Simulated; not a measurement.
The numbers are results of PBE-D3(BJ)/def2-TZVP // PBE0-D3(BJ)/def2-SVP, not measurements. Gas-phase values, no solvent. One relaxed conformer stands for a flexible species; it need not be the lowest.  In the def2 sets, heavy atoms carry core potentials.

Reference species (SMILES): `[CH3][Sn]([OH])([OH])[OH]` (neutral, multiplicity 1).

The HOMO is -6.78 eV. The HOMO–LUMO gap is 4.93 eV. The vertical ionisation energy (Delta-SCF) is 9.68 eV and the LUMO comes out as -1.85 eV.

Changed species: `[Sn]([OH])([OH])([CH](C)C)[OH]` (Y = isopropyl; the reference has Y = methyl).

**Question.** Give the shifts of the HOMO, HOMO–LUMO gap, vertical ionisation energy (Delta-SCF) and LUMO.

**Answer.** the HOMO increases by 0.33 eV, to -6.45 eV; the HOMO–LUMO gap falls by 0.32 eV, to 4.61 eV; the vertical ionisation energy (Delta-SCF) decreases by 0.64 eV, to 9.04 eV; the LUMO increases by 0.02 eV, to -1.83 eV.
